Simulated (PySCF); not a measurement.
In(Cl)2(Me)(NH3) (CH₆Cl₂InN), SMILES N.[CH3][In]([Cl])[Cl] (of its parts, which are bonded in the computed structure), neutral, multiplicity 1.

Geometry optimised at B3LYP-D3(BJ)/def2-SVP. The structure was generated by enumeration; whether it is a known compound was not checked. The def2 effective core potentials stand for the cores of In; spin–orbit coupling is left out.

The numbers are results of CAM-B3LYP/def2-TZVP in PySCF, not measurements.

```
Quantity                                                                                                          Value
---------------------------------------------------------------------------------------------  ------------------------
total energy                                                                                        -1207.17208 hartree
point group                                                                                                          Cs
highest occupied level                                                                                         -9.21 eV
lowest empty level                                                                                              0.01 eV
orbital gap                                                                                                     9.23 eV
dipole moment                                                                                                    5.95 D
quadrupole, principal values (traceless, Buckingham form, about the centre of nuclear charge)  -16.71, -3.96, 20.67 D·Å
mean static polarisability                                                                        83.3 bohr³ (12.35 Å³)
polarisability, principal values                                                                 71.3, 87.4, 91.3 bohr³
```
